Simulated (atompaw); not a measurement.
## Building the PAW (atompaw) potential for iodine (I) (PBE, scalar-relativistic).

Input for atompaw 4.2.0.5:

```
I 53
GGA-PBE scalarrelativistic loggrid 1500 logderivrange -11 5 401
5 5 4 0 0 0
5 1 5
0 0 0
c
c
c
c
v
c
c
v
v
c
v
2
1.45 1.05 1.05 1.45
y
-0.4
n
n
y
-3.3
n
bloechl sinc
3 0 troulliermartins
PWSCFOUT
UPFDX 0.0125d0 UPFXMIN -7.d0 UPFZMESH 53.d0
END
```

Command:

```bash
atompaw < I.input > I.log
```

Output (summary file):

```
[... start of the log left out ...]
   Valence                  :     -794.06684738798970

 PAW parameters:
       lmax =            2
         rc =    1.4518554596766402
        irc =         1041
   rc_shape =    1.0508796894548496
    rc_vloc =    1.0508796894548496
    rc_core =    1.4518554596766402
   Vloc: Norm-conserving Troullier-Martins with l= 3;e=   0.0000E+00
   Projector type: Bloechl + Gram-Schmidt ortho.
   Sinc^2 compensation charge shape zeroed at   1.0509E+00

 Number of basis functions     6
 No.   n  nodes  l      Energy         Cp coeff         Occ
  1    5    4    0   -0.1279426E+01 -0.9651204E+02  0.2000000E+01
  2  999    5    0   -0.4000000E+00 -0.6863578E+02  0.0000000E+00
  3    4    2    1   -0.9376170E+01 -0.3848503E+02  0.6000000E+01
  4    5    3    1   -0.5208079E+00 -0.4795246E+02  0.5000000E+01
  5    4    1    2   -0.3695419E+01 -0.1901446E+02  0.1000000E+02
  6  999    2    2   -0.3300000E+01  0.3936676E+02  0.0000000E+00

 Eigenvalues of overlap operator (in the basis of projectors):
    1       -2.23149616E-01
    2       -3.97668962E-04
    3        5.23185010E-02
    4        8.64776989E-01
    5        3.12805490E+00
    6        2.57374599E+01

The overlap operator has at least one negative eigenvalue!
It might be not positive definite...
Program is stopping.
This probably means that your projectors are too similar
or that your PAW basis is incomplete.
Advice: try to change your input parameters (f.i. : reference energies).
```

The run stopped because the overlap operator built from these waves and projectors is not positive definite.

The run took about 2.2 s on one core of a shared server CPU.
